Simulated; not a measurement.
Start from `C=CNCF` and change one atom or group to get `FCN[SiH2][SiH3]`.

PBE0-D4/def2-TZVP geometries, multiplicity 1. Each molecule was computed in one conformer, which needn't be the lowest.

| property | `C=CNCF` |
| --- | --- |
| LUMO energy (B3LYP/def2-TZVPP) / eV | 0.37 |
| HOMO–LUMO gap (PBE/def2-TZVPP) / eV | 4.87 |
| LUMO energy (PBE/def2-TZVPP) / eV | -0.39 |
| HOMO–LUMO gap (B3LYP/def2-TZVPP) / eV | 6.55 |
| size of the dipole moment (B3LYP/def2-TZVPP) / D | 2.17 |
| size of the dipole moment (ωB97M-V/def2-TZVPP) / D | 2.14 |

**Question.** Give the same properties after the change, and the shifts. (Estimate.)

**Answer.** The calculation gave: 
```
                                          property  `FCN[SiH2][SiH3]`  shift
               LUMO energy (B3LYP/def2-TZVPP) / eV              -0.28  -0.65
               HOMO–LUMO gap (PBE/def2-TZVPP) / eV               5.15   0.28
                 LUMO energy (PBE/def2-TZVPP) / eV              -0.95  -0.56
             HOMO–LUMO gap (B3LYP/def2-TZVPP) / eV               6.84   0.29
  size of the dipole moment (B3LYP/def2-TZVPP) / D               1.75  -0.42
size of the dipole moment (ωB97M-V/def2-TZVPP) / D               1.72  -0.42
```

With PBE0 the HOMO falls by 0.93 eV and the LUMO falls by 0.73 eV, so the gap widens by about 0.20 eV. PBE moves the HOMO by -0.84 eV and ωB97M-V by -0.84 eV. Dipoles are sizes alone; their direction can turn.

B3LYP here is the variant with VWN-RPA as its local correlation; programs differ in this.

Positive LUMOs are unbound, so they and the gaps depend on the basis.

Wall-clock times of runs on species here (11 to 13 atoms): PBE0-D4/def2-TZVPP single point (2 runs), 1.9 to 4.8 s each; wB97M-V/def2-TZVPP single point (2 runs), 7.5 to 18 s each; PBE0-D4/def2-TZVP relaxation (2 runs), 19 to 89 s each. They ran on 4 threads of Arm Neoverse V1 or Arm Neoverse V2. The hosts were shared with other jobs. The program was a development build.
